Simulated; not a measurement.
Reaction (cleavage of the Al–Si bond): `F[SiH](F)[AlH2]` + `CCO` → `CC[O][AlH2]` + `F[SiH2]F`

Computed with an electronic-structure code on PBE0-D4/def2-TZVP structures; ΔE is electronic, products minus reactants. CBS: MP2 limit from def2 TZ/QZ plus the TZ coupled-cluster correction, frozen cores. This one scheme is used for every species. DFT in def2-TZVPP. Each species was taken in one conformer, which may not be the lowest.

`F[SiH](F)[AlH2]`:

Cartesian coordinates in Å:
```
F 0.287 1.724 1.266
Si -0.622 0.617 0.549
F -1.575 1.399 -0.474
Al 0.834 -0.944 -0.715
H -1.516 0.075 1.607
H 0.810 -2.494 -0.381
H 1.782 -0.377 -1.853
```

`CCO`:

```xyz
9

C    -0.516   -0.729   -0.190
C     0.616    0.267   -0.064
O     0.164    1.581    0.194
H    -0.133   -1.722   -0.438
H    -1.214   -0.421   -0.971
H    -1.071   -0.815    0.750
H     1.172    0.329   -1.002
H     1.325   -0.060    0.710
H    -0.342    1.570    1.010
```

`CC[O][AlH2]`:

Z-matrix (Å, degrees):
```
C
C 1 1.512
H 1 1.092 2 110.4
H 1 1.093 2 110.6 3 120.1
H 1 1.093 2 110.8 3 -119.9
O 2 1.403 1 111.0 3 57.1
H 2 1.097 1 109.6 3 -62.6
H 2 1.100 1 109.8 3 -179.8
Al 6 1.687 2 133.7 1 115.7
H 9 1.585 6 118.7 2 0.6
H 9 1.577 6 116.4 2 -179.4
```

`F[SiH2]F`:

```xyz
5

F    -0.978   -0.830   -0.878
Si    0.054   -0.006    0.000
F    -0.766    1.036    0.870
H     0.741   -0.939    0.912
H     0.948    0.739   -0.904
```

CCSD(T)/CBS gives -1.64 eV.

(1) Another level gave -1.60 eV. Which?
A. PBE0-D4/def2-TZVPP
B. PBE-QIDH/def2-TZVPP
C. LC-ωPBE/def2-TZVPP
D. BHLYP/def2-TZVPP

Largest T1 diagnostic among the species: 0.012.

Answers

(1) B. PBE-QIDH -1.60, BHLYP -1.70, LC-ωPBE -1.53, PBE0-D4 -1.45 eV.

Leaving LDA and LC-ωPBE aside and taking each functional with its dispersion term where it has one, the values, not all of them listed here, spread over 0.29 eV, from B2PLYP to PBE-D4. LDA lies −0.08 eV from PBE without D4. From PBE to PBE0 (25 % exact exchange), in def2-TZVPP and without D4, ΔE moves by −0.05 eV. At CCSD(T), def2-SVP lies −0.09 eV from the extrapolated value and def2-TZVPP −0.02 eV.

CCSD(T)/CBS has its own doubt, a few kJ/mol and more with outer-core shells, so smaller differences from it don't rank the levels.

Wall-clock times of runs on species here (5 to 11 atoms): PBE-D4/def2-TZVPP single point (4 runs), 0.55 to 6.6 s each; PBE0-D4/def2-TZVPP single point (4 runs), 0.6 to 7.5 s each; CCSD(T)/def2-SVP single point (4 runs), 0.3 to 7 s each; PBE0-D4/def2-TZVP relaxation (4 runs), 2.6 s to 4.6 min each; CCSD(T)/def2-TZVPP single point (4 runs), 1.7 s to 2.6 min each; PBE0-D4/def2-TZVP vibrational analysis (4 runs), 4.1 s to 3.3 min each. They ran on 2 to 4 threads of Arm Neoverse V2 or Intel Xeon at 2.5 GHz (where recorded). Some hosts were shared with other jobs. The program was a development build.
